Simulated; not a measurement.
Coupled-cluster diagnostics for Al₃Si.

Geometry of the doublet (PBE0-D4/def2-TZVP):

```xyz
4

Al    1.012    0.955    0.822
Al   -0.983   -0.878   -0.935
Al   -0.339   -1.105    1.538
Si    0.311    1.029   -1.426
```

Correlated methods freeze 20 core orbitals. Another isomer (doublet) lies 0.07 eV lower at PBE0-D4/def2-TZVP; other spin states weren't run for this one.

Estimate the CCSD(T) correlation energy, the shares of MP2 and (T), T1 and the reference's ⟨S²⟩ for: charge 0, doublet, own geometry in def2-TZVPP; and the rough time on 4 threads of Intel Xeon 6975P-C on a shared host.


```csv
state,basis,correlation (eV),MP2 share (%),(T) share (%),T1,⟨S²⟩ (pure),wall time,remarks
"charge 0, doublet, own geometry",def2-TZVPP,-9.566,74.6,9.8,0.116,2.23 (0.75),11 s,"large T1, spin-contaminated"
```
Customary marks for T1 are 0.02 (closed shells), 0.045 (open shells) and about 0.05 (3d metals). T1 exceeds 0.02 in 1 of 1 rows and 0.045 in 1; the higher it lies, the less the single-reference result can be trusted.
